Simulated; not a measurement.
`FCO[SiH3]` + `F[SiH2]Cl` → `F[SiH]([SiH3])Cl` + `OCF`  (formal exchange of groups at the Si–O bond)

Gas-phase electronic energies from the program, PBE0-D4/def2-TZVP geometries. CCSD(T)/CBS is the MP2 limit (def2-TZVPP, def2-QZVPP) plus CCSD(T) − MP2 in def2-TZVPP, frozen cores. This one scheme is used for every species. Functionals use def2-TZVPP. Each species was taken in one conformer, which may not be the lowest.

```tsv
species	CAM-B3LYP energy (Eh)
`FCO[SiH3]`	-505.74117
`F[SiH2]Cl`	-850.91893
`F[SiH]([SiH3])Cl`	-1141.62423
`OCF`	-215.00060
```

Question: Work out ΔE.

Answer: ΔE = (-1141.62423) + (-215.00060) − (-505.74117) − (-850.91893) = 0.03527 Eh = +22.1 kcal/mol. CCSD(T)/CBS gives +20.7 kcal/mol.

Largest T1 diagnostic among the species: 0.012.

From r2SCAN to r2SCAN0 (25 % exact exchange), in def2-TZVPP and without D4, ΔE moves by +0.7 kcal/mol. Leaving LDA and LC-ωPBE aside and taking each functional with its dispersion term where it has one, the values, not all of them listed here, spread over 8.0 kcal/mol, from PBE-D4 to BHLYP-D4. In def2-TZVPP, CCSD(T) changes the Hartree–Fock value by −5.2 kcal/mol (the triples alone add −0.7 kcal/mol) and MP2 changes it by −3.2 kcal/mol.

Wall-clock times of runs on species here (5 to 9 atoms): LC-wPBE/def2-TZVPP single point (2 runs), 1.5 to 2.8 s each; PBE0-D4/def2-TZVP vibrational analysis (4 runs), 21 s to 2.4 min each. They ran on 2 threads of AMD EPYC 7R13 or Arm Neoverse V1 (where recorded). Some hosts were shared, so the times are rough. The program was a development build.
